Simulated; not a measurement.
Consider the formal exchange of groups at a C–O bond: `C[O][Ga]([NH2])[NH2]` + `CCC=O` → `CC(C)C=O` + `[NH2][Ga]([NH2])[OH]`.

Computed with an electronic-structure code on PBE0-D4/def2-TZVP structures; ΔE is electronic, products minus reactants. CCSD(T)/CBS adds triple-zeta CCSD(T) − MP2 to the extrapolated MP2 energy (def2 sets, frozen cores). For Ga outer-core shells are correlated without core-valence functions, which leaves a few kJ/mol of doubt a bond. Scalar relativity is left out up to krypton. Each species was taken in one conformer, which may not be the lowest.

```json
{"species": "`C[O][Ga]([NH2])[NH2]`", "MP2/CBS(def2) energy (Eh)": "-2150.78528"}
{"species": "`CCC=O`", "MP2/CBS(def2) energy (Eh)": "-192.86606"}
{"species": "`CC(C)C=O`", "MP2/CBS(def2) energy (Eh)": "-232.11277"}
{"species": "`[NH2][Ga]([NH2])[OH]`", "MP2/CBS(def2) energy (Eh)": "-2111.56809"}
```

Question: Work out ΔE.

Answer: ΔE = (-232.11277) + (-2111.56809) − (-2150.78528) − (-192.86606) = -0.02952 Eh = -0.80 eV. CCSD(T)/CBS gives -0.73 eV.

Question: What do rigid-rotor, harmonic-oscillator terms from PBE0-D4/def2-TZVP frequencies (298.15 K, 1 bar) make of the CCSD(T)/CBS value? (Best estimate.)

Answer: The calculation gave: ΔZPE = 0.00 eV, ΔH = -0.74 eV, ΔS = -24 J/(mol·K), ΔG = -0.67 eV. Modes under 50 cm⁻¹ make the entropy rough.

Largest T1 diagnostic among the species: 0.013.

Leaving LDA and LC-ωPBE aside and taking each functional with its dispersion term where it has one, the values, not all of them listed here, spread over 0.14 eV, from PBE-QIDH to BLYP-D4. LDA lies −0.09 eV from PBE without D4. In def2-TZVPP, CCSD(T) changes the Hartree–Fock value by −0.15 eV (the triples alone add −0.01 eV) and MP2 changes it by −0.22 eV.

Wall times of runs on species here (9 to 13 atoms): BLYP-D4/def2-TZVPP single point (4 runs), 0.95 to 9.6 s each; PBE0-D4/def2-TZVPP single point (4 runs), 1.1 to 12 s each; PBE0-D4/def2-TZVP relaxation (4 runs), 11 s to 9 min each; PBE0-D4/def2-TZVP vibrational analysis (4 runs), 49 s to 8.5 min each. They ran on 4 threads of various Arm Neoverse and Intel Xeon processors. The hosts were shared, so the times are rough. The program was a development build.
